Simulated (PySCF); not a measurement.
An unknown is described by computed data only.

Formula: C3H8N2Si.

- NMR, other nuclei: isotropic shieldings of nuclei other than C and H, by class: -28 (1 N), 261 (1 N), 378 (1 Si) ppm [GIAO PBE0/pcSseg-1]
- Triplet: lowest triplet excitation (Tamm–Dancoff): 6.40 eV [TDA wB97X-D/def2-SVPD]
- XPS: Si2p3/2 107.2, C1s 291.3, C1s 291.5, C1s 291.9, N1s 404.5, N1s 405.1, Si1s 1847.0 eV [ΔSCF SCAN, pcX-2 on the ionised atom, pcseg-1 elsewhere, spin-free X2C, 2p3/2 from a spin–orbit splitting computed afterwards within the 2p shell]
- 13C NMR: chemical shifts (computed TMS as zero) by class: 125.7 (1 C), 15.1 (1 C), 8.5 (1 C) ppm [GIAO PBE0/pcSseg-1]
- Rotational structure: rotational constants A, B, C: 5.172, 1.799, 1.428 GHz [GFN2-xTB]
- 1H NMR: chemical shifts (computed TMS as zero) by class: 4.92 (1 H), 4.80 (1 H), 1.93 (1 H), 1.40 (3 H), 0.16 (2 H) ppm [GIAO PBE0/pcSseg-1]

Gas-phase values; electronic properties from PySCF, density fitting. Levels stand in brackets. Geometry: GFN2-xTB, one conformer, isolated molecule. NMR values are class means; diastereotopic atoms form classes of their own.

Problem. What is the compound? Reason from the data.

Solution. Numbering: `[CH3:1][C@@H:2]([C:3]#[N:4])[SiH2:5][NH2:6]`. Its formula, C3H8N2Si, gives 2 degrees of unsaturation: 0 rings and 2 π bonds in the structure found. 3 carbons fall into 3 classes; from least to most shielded: nitrile carbon [C3] (125.7 ppm), methyl carbon [C1] (15.1 ppm), sp3 carbon bound to silicon [C2] (8.5 ppm). Hydrogen classes from least to most shielded: 1 H on an SiH2 silicon, Si5 (4.92 ppm), 1 H on an SiH2 silicon, Si5 (4.80 ppm), 1 H on an sp3 carbon bound to silicon, C2 (1.93 ppm), 3 H on a methyl carbon, C1 (1.40 ppm, a mean of values up to 0.8 ppm apart in this geometry), 2 H on a silicon-bound nitrogen, N6 (0.16 ppm). The other shieldings belong to: -28 ppm, nitrile nitrogen [N4]; 261 ppm, silicon-bound nitrogen [N6]; 378 ppm, SiH2 silicon [Si5]. The core levels belong to: Si2p3/2 107.2 eV, SiH2 silicon [Si5]; C1s 291.3 eV, methyl carbon [C1]; C1s 291.5 eV, sp3 carbon bound to silicon [C2]; C1s 291.9 eV, nitrile carbon [C3]; N1s 404.5 eV, nitrile nitrogen [N4]; N1s 405.1 eV, silicon-bound nitrogen [N6]; Si1s 1847.0 eV, SiH2 silicon [Si5]. The optimised geometry has point group C1 and is an asymmetric top. Structure: `C[C@@H](C#N)[SiH2]N`. Computed isomers that give other values at the same levels: `[H]/N=C\[SiH2]/C=N/C` (13C chemical shifts (computed TMS as zero) by class: 190.0 (1 C), 174.6 (1 C), 58.3 (1 C) ppm); `CN[Si@@H]1CC=N1` (13C chemical shifts (computed TMS as zero) by class: 202.3 (1 C), 39.2 (1 C), 30.6 (1 C) ppm); `[SiH3]N1CCC=N1` (13C chemical shifts (computed TMS as zero) by class: 135.9 (1 C), 47.5 (1 C), 37.0 (1 C) ppm). The assignments are read from this structure; whether some other isomer fits the data as well wasn't checked. The mirror image fits equally.

Conformer computed: `[CH3:1][C@@H:2]([C:3]#[N:4])[SiH2:5][NH2:6]`: C1–C2–Si5–N6 62°, H–N6–Si5–C2 172°, H–N6–Si5–C2 -50°.

Time and hardware: 6 timed runs behind this (inputs of 14 atoms) needed 14 s to 2.8 min of wall time each (median 27 s), on one thread of various Arm Neoverse processors (where recorded). Of these: PBE0/pcSseg-1 NMR shielding (4 runs), 14 to 38 s each; TDDFT wB97X-D/def2-SVPD, 57 s. Each time covers all that its run computed. Some hosts were shared with other jobs, which can slow a run.
